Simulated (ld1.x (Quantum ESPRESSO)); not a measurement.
LDA (PZ) TM dataset for Am (Z = 95), fully relativistic all-electron reference.

americium (Am), norm-conserving Troullier–Martins (Kleinman–Bylander form), made with ld1.x (Quantum ESPRESSO) 7.5 (LDA (PZ), fully relativistic). Core [Xe] 4f14 5d10 5f7, reference 6s2 6p6 6d0 7s2 7p0. Waves: 6s (bound): rc 2.50 bohr; 6p (bound): rc 2.80 bohr; 6d (bound, empty): rc 3.05 bohr. Local part: the d channel. Core correction: none.

Open shells are filled in proportion to 2j + 1 (rel_dist='average').

Occupied shells without a wave of their own: 7s. They enter only through the test configuration that unscreens the potential.

Poles of the logarithmic derivatives, all-electron (AE) and pseudo (PS). s: poles at -3.7, 1.5 (AE) and -3.7, 0.8 (PS) Ry. p1/2: poles at -2.2, 2.5 (AE) and -2.2, 2.3 (PS) Ry. p3/2: poles at -1.4, 3.3 (AE) and -1.4, 2.7 (PS) Ry. d3/2: poles at 0.6 (AE) and 0.6, 5.0 (PS) Ry. d5/2: poles at 0.7 (AE) and 0.6, 5.0 (PS) Ry. Test radius 3.29 bohr.

* Cutoffs needed: 18 Ry and 30 Ry (the cutoffs (Ry, on a coarse ladder) from which the occupation-weighted sum of valence levels, in a spherical-Bessel basis at the reference potential, stays within 10 and 1 mRy of its value at 400 Ry)
* Ghost test: no extra level below or beside the all-electron valence levels (s, p1/2, p3/2, d3/2, d5/2 tested) (spherical-Bessel basis up to 400 Ry, 20 bohr box)
* Largest excitation error: -4015 meV (all-electron minus pseudo) for 6s2 6p6 6d0 7s0 7p0, out of 7 test configurations

Time and hardware: the run behind this needed 3 s (wall time) on one thread (processor not recorded).
